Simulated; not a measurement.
## CO ··· Si2H6

The pair of CO (SMILES [C-]#[O+], atoms 1–2) and Si2H6 (SMILES [SiH3][SiH3], atoms 3–10), both closed shells, in one local arrangement (a lower one may exist), relaxed at PBE0-D4/def2-TZVP:

C1  (-0.361, -0.347, -3.759)
O2  (0.485, -0.159, -4.474)
Si3  (-0.243, -0.075, -0.111)
Si4  (0.209, 0.200, 2.168)
H5  (-0.003, 1.202, -0.837)
H6  (0.646, -1.120, -0.686)
H7  (-1.658, -0.483, -0.314)
H8  (-0.674, 1.248, 2.747)
H9  (1.625, 0.609, 2.368)
H10  (-0.025, -1.075, 2.898)
(Å)

Program: an electronic-structure code. Basis: def2-TZVPPD, with def2-QZVPPD for the basis limit. Cores are frozen in the correlated methods. B3LYP uses VWN-RPA correlation. Extrapolation: Hartree–Fock as exp(−7.88 √X), correlation as X^−2.97. Interaction energies count from these two fragments, frozen as in the pair, with the counterpoise correction; negative means bound.

(1) What is the interaction energy by CCSD(T) at an estimated basis limit (MP2 extrapolated from triple and quadruple zeta, plus CCSD(T) − MP2 in triple zeta)? (Judge from chemistry; the value comes from the calculation.)

No T1 diagnostic of these runs exceeds 0.020.

Results:

(1) Computed: -0.59 kcal/mol. Hartree–Fock alone gives 0.61 kcal/mol at the basis limit, so without correlation the pair would not bind at this distance. It counts from the two fragments frozen as in the pair.

The same quantity by other methods in triple zeta, and each one's difference from that estimate:
```tsv
method	E_int (kcal/mol)	difference
PBE-D4	-0.68	-0.09
revPBE-D4	0.01	0.61
BLYP-D4	-0.03	0.57
r2SCAN-D4	-0.46	0.13
B97M-V	-0.70	-0.10
PBE0-D4	-0.58	0.01
B3LYP-D4	-0.24	0.35
HSE06-D4	-0.60	-0.01
wB97X-V	-0.63	-0.04
wB97M-V	-0.60	-0.01
B2PLYP	0.04	0.64
HF	0.62	1.21
MP2	-0.46	0.13
CCSD	-0.29	0.31
CCSD(T)	-0.46	0.13
```
Differences are method less estimate.

Basis-set superposition shift (counterpoise-corrected less uncorrected): CCSD(T) 0.24; MP2 0.25; HF 0.04; PBE0-D4 0.04; wB97M-V 0.03 kcal/mol.

For scale, one of the runs: CCSD(T)/def2-TZVPPD, 275 basis functions, launched by `dft run in.yaml --threads 4 --pin off --events-out ev --progress --plain --max-ram 9574MiB`. The run took 2.1 min on 4 CPU threads of an Arm Neoverse V1 (shared host), with 7 GiB of host memory at its peak.
